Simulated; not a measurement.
The numbers below are computed, except where a source is named.
Problem. Valence configurations of Am IV (all share [Rn]). Level of theory: Dirac Kohn-Sham, LDA (Slater exchange, Perdew-Wang correlation), spin-unpolarised, spherical densities, finite nucleus; open shells fill j = l - 1/2 first; Fermi nuclear charge, rms radius 5.9048 fm (a radial shooting solver on a logarithmic mesh with Libxc functionals). Order these by energy: 5f5 7s1; 5f5 6d1; 5f3 6d3; 5f5 7p1; 5f2 6d2 7p2; 5f4 6d1 7s1; 5f6; 5f4 6d2; 5f2 6d3 7s1; 5f4 7s2.

Solution. From the lowest, in eV above it: 5f6 0.000; 5f5 6d1 7.486; 5f5 7s1 8.824; 5f5 7p1 14.012; 5f4 6d2 17.555; 5f4 6d1 7s1 19.529; 5f4 7s2 21.940; 5f3 6d3 30.423; 5f2 6d3 7s1 49.641; 5f2 6d2 7p2 65.390. NIST lists [Rn] 5f6 as the ground configuration; this level of theory agrees among the configurations tried. The energies are those of spherical spin-averaged densities, not of single terms.

Timing: 10 timed runs behind this took 0.24 to 0.27 s of wall time each (median 0.26 s), on one thread (processor not recorded).
